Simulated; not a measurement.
Reactions of CH7BN2Si (`BN[SiH]1CN1`).

Program: an electronic-structure code. Geometries: PBE0-D4/def2-TZVP. ΔE: electronic, gas phase. CBS: MP2 limit from def2 TZ/QZ plus the TZ coupled-cluster correction, frozen cores. This one scheme is used for every species. DFT in def2-TZVPP. Each species was taken in one conformer, which may not be the lowest.

```csv
reaction,PBE0-D4 (kJ/mol)
`BN[SiH]1CN1` + H₂ → `C1N[SiH2]1` + `BN`,31
`BN[SiH]1CN1` + `B[SiH2]O` → `BO[SiH2]B` + `N[SiH]1CN1`,0
`BN[SiH]1CN1` + H₂S → `S[SiH]1CN1` + `BN`,-18
`BN[SiH]1CN1` + PH₃ → `P[SiH]1CN1` + `BN`,21
```

**Question.** Give the CCSD(T)/CBS values in the same order. (Estimate.)

**Answer.** The calculation gave: 38, -4, -9, 32 kJ/mol.

Largest T1 diagnostic: 0.014, for `P[SiH]1CN1`.

Wall times of runs on species here: PBE0-D4/def2-TZVP vibrational analysis (10 runs), 0.15 s to 3.3 min each. They ran on 2 threads of various Arm Neoverse and Intel Xeon processors (where recorded). Some shared hosts; development build.
